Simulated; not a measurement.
A set of 12 reactions (redistribution), with CCSD(T)/CBS values in kJ/mol:

| reaction | ΔE |
| --- | --- |
| `B[CH2][Ga]([CH3])[F]` + `C1N[SiH2]1` → `B[CH2][GaH][CH3]` + `F[SiH]1CN1` | -29.4 |
| `C=CS[SiH2]N` + `N=C(N)[SiH3]` → `N=C(N)[SiH2]N` + `C=CS[SiH3]` | -1.1 |
| `[GeH3][O][GeH3]` + `BS[SiH3]` → `[SiH3][S][GeH3]` + `B[O][GeH3]` | -72.9 |
| `[NH2][GeH]([OH])[CH2]F` + `BB([SiH3])S` → `[OH][GeH]([SH])[CH2]F` + `BB(N)[SiH3]` | -61.1 |
| `N[SiH](N)O` + `C[BH][SbH2]` → `CB[SiH](N)N` + `[OH][SbH2]` | 173.2 |
| `O[SiH](Cl)O[Si](O)(F)F` + `BC` → `B[Si](O)(F)F` + `CO[SiH](O)Cl` | 263.7 |
| `C[O][Mg][F]` + `O[SiH2][SiH](O)Cl` → `C[O][Mg][OH]` + `O[SiH2][SiH](F)Cl` | 22.2 |
| `C#[C][AlH][GeH3]` + `[ZnH2]` → `[AlH2][GeH3]` + `C#[C][ZnH]` | 14.9 |
| `C[SiH2]OC(C)=O` + `[SiH3]C[SiH2]Cl` → `C[SiH2]C[SiH2]Cl` + `CC(=O)O[SiH3]` | 4.8 |
| `[F][GeH2][SiH2]S` + `[SH][Ge][Cl]` → `[F][GeH2][SiH2]Cl` + `[SH][Ge][SH]` | -14.4 |
| `[CH3][Sn][NH2]` + `[F][Ge][N]([SiH3])[SiH3]` → `[NH2][Sn][N]([SiH3])[SiH3]` + `[CH3][Ge][F]` | 21.2 |
| `CC[SiH2][TeH]` + `[CH3][In]([F])[C]#N` → `[CH3][In]([F])[TeH]` + `CC[SiH2]C#N` | -74.7 |

Gas-phase electronic energies from the program, PBE0-D4/def2-TZVP geometries. CCSD(T)/CBS adds triple-zeta CCSD(T) − MP2 to the extrapolated MP2 energy (def2 sets, frozen cores). This one scheme is used for every species. DFT in def2-TZVPP. B3LYP here is the variant with VWN-RPA as its local correlation; programs differ in this. def2 core potentials past Kr. For Ga, Ge, In, Mg, Sb, Sn, Te outer-core shells are correlated without core-valence functions, which leaves a few kJ/mol of doubt a bond. Scalar relativity is left out up to krypton. One conformer a species, not always the lowest.

Q: Give the mean, mean absolute and largest difference (level minus CCSD(T)/CBS, kJ/mol) for: r2SCAN-D4, PBE0-D4, ωB97X-V, ωB97M-V, B2PLYP, PBE, r2SCAN, PBE0, B3LYP, SCS-MP2/def2-TZVPP, MP2/def2-QZVPP, HF/CBS(def2), MP2/CBS(def2), CCSD/CBS(def2). (Estimate.)

A: The calculation gave: 
```
             level  mean  mean absolute  largest
         r2SCAN-D4   0.2            2.6     -4.9
           PBE0-D4  -1.0            3.3     -9.1
           ωB97X-V  -0.8            3.5    -10.6
           ωB97M-V   0.0            2.4     -6.8
            B2PLYP  -0.3            2.4     -5.2
               PBE  -2.7            6.6    -24.8
            r2SCAN   0.1            2.5     -5.4
              PBE0  -1.4            3.7    -13.0
             B3LYP  -2.2            4.9    -12.3
SCS-MP2/def2-TZVPP   1.1            2.1      4.2
    MP2/def2-QZVPP   1.5            2.5     10.2
      HF/CBS(def2)   0.1            2.8      6.0
     MP2/CBS(def2)   1.1            2.4      9.8
    CCSD/CBS(def2)  -0.3            0.8     -2.3
```

The largest T1 diagnostic in the set is 0.016, for `[ZnH2]` (customary mark 0.02).

CCSD(T)/CBS is a level of theory with its own doubt, and the functionals carry their triple-zeta basis error, so these figures describe this set and don't rank the functionals.

Wall times of runs on species here (3 to 14 atoms): PBE0-D4/def2-TZVPP single point (48 runs), 0.75 to 11 s each on 2 to 8 threads, plus one NVIDIA H100 GPU for 3 of the runs; wB97X-V/def2-TZVPP single point (48 runs), 1.9 to 20 s each on 2 to 8 threads, plus one NVIDIA H100 GPU for 3 of the runs; B97M-V/def2-TZVPP single point (34 runs), 1.8 to 25 s each on 2 to 8 threads; wB97M-V/def2-TZVPP single point (48 runs), 2.7 to 30 s each on 2 to 8 threads, plus one NVIDIA H100 GPU for 3 of the runs; PBE0-D4/def2-TZVP relaxation (48 runs), 3.4 s to 5.1 min each on 2 to 8 threads, plus one NVIDIA H100 GPU for 5 of the runs; PBE0-D4/def2-TZVP vibrational analysis (33 runs), 9 s to 9.6 min each on 2 to 8 threads, plus one NVIDIA H100 GPU for one of the runs. They ran on various AMD EPYC, Arm Neoverse and Intel Xeon processors (where recorded). Some hosts and some GPUs were shared, so the times are rough. The program was a development build.
